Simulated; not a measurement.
All-electron atom: Pu3+ in [Rn] 5f4 6f1 (not the ground configuration).

All-electron calculation, scalar-relativistic Kohn-Sham, r2SCAN, spin-unpolarised, spherical densities, finite nucleus; meta-GGA in the generalised Kohn-Sham scheme; Fermi nuclear charge, rms radius 5.8948 fm. Program: a radial shooting solver on a logarithmic mesh with Libxc functionals.

Energy parts (hartree):
| part | energy |
|---|---|
| total | -29550.3708 |
| kinetic | 35023.3296 |
| electron-nucleus | -74930.2099 |
| Hartree | 10846.0621 |
| exchange-correlation | -489.5527 |

Orbitals (lengths in bohr, moments of r in powers of bohr; <r^-3> diverges for s and p1/2):
orbital  occ.  eigenvalue (hartree)  <r^-3>   <1/r>       <r^4>
1s          2             -4496.211       -   127.4   1.748e-07
2s          2             -850.1482       -   30.08  0.00002367
2p          6             -701.5103   52100   24.83  0.00002202
3s          2             -217.7295       -   11.08   0.0008320
3p          6             -176.5370   12770   9.607    0.001009
3d         10             -141.7852    1387   8.880   0.0007832
4s          2             -57.50216       -   4.836     0.01660
4p          6             -44.00929    3396   4.239     0.02324
4d         10             -30.73562   338.2   3.826     0.02909
4f         14             -16.84158   76.14   3.482     0.03245
5s          2             -13.95029       -   2.188      0.2939
5p          6              -9.73909   816.8   1.889      0.4823
5d         10              -5.34194   67.74   1.580      0.9600
5f          4              -1.33776   7.808   1.067       6.115
6s          2              -3.09821       -  0.9533       6.471
6p          6              -2.02960   146.2  0.7773       13.67
6d          0              -0.99405   8.260  0.5538       55.59
6f          1              -0.40671  0.4045  0.2594       881.2
7s          0              -0.92044       -  0.4103       162.5
7p          0              -0.68346   24.40  0.3212       378.1
7f          0              -0.22977  0.2382  0.1647        8377

The highest occupied level is 6f at -11.067 eV. The configuration is held as typed, so some empty levels lie below it. The density falls to 0.001 e/bohr^3 at r = 4.63 bohr. Summed over all electrons, <r^2> = 71.81 bohr^2, which gives a Langevin (diamagnetic) susceptibility term of -56.9 x 10^-6 cm^3/mol. The electron density at the nucleus is 8.022e+06 e/bohr^3 (large components only).

The calculation behind this needed 0.19 s of wall time on one thread (processor not recorded).
